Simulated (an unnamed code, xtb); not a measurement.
One start relaxed at several levels (xtb for GFN2-xTB, else the unnamed code in def2-TZVP; correlated levels with the program's default frozen cores; the unnamed code runs unrestricted): [OH2]+, start shape: linear.

```xyz
3

O      0.0000     0.0000     0.0000
H      0.3138     0.6652     0.7002
H     -0.3138    -0.6652    -0.7002
```
Charge +1, spin multiplicity 2.

The start has about D∞h symmetry, which a relaxation tends to keep; saddle points are then followed down their imaginary modes, and whether a run stops on one can hang on numerical noise. Bonds are judged by distance (1.2 times the sum of covalent radii, 1.32 for bridging hydrogen, 1.5 where pieces are held stiffly; atoms across a flat four-ring of two O, N, S or halogen bridges, and doubly bridged s-block atoms, are not joined).

The multiplicity alone is fixed; the levels may sit in different spatial states.

```
level                  first stationary point  lowering from it (kcal/mol)         final structure  point group  O–H bonds (Å)  lowest mode (cm⁻¹)  rough cost (core-s, shared machine)
--------  -----------------------------------  ---------------------------  ----------------------  -----------  -------------  ------------------  -----------------------------------
GFN2-xTB   saddle of order 2, 536i, 536i cm⁻¹                          8.2  same bonds, bent, 121°          C2v          1.005                1010                                    -
HF             first-order saddle, 1408i cm⁻¹                         21.2  same bonds, bent, 112°          C2v          0.983                1519                                    4
MP2       saddle of order 2, 1382i, 299i cm⁻¹                         21.9  same bonds, bent, 110°          C2v          1.002                1450                                   10
CCSD(T)   saddle of order 2, 1405i, 270i cm⁻¹                         22.7  same bonds, bent, 110°          C2v          1.005                1456                                   70
```

GFN2-xTB: This xTB method has no spin polarisation; the multiplicity only sets the occupations.
HF: At the end point <S²> = 0.76.
HF, MP2, CCSD(T): At the first point: This linear structure has bending modes that are not degenerate, as happens for one component of a Π or Δ state; one real determinant describes such a state only in part.
HF, MP2, CCSD(T): At the first point: The multiplicity was held at 2; other spin states were not compared, and one may lie lower.
MP2, CCSD(T): At the end point <S²> of the reference = 0.76.
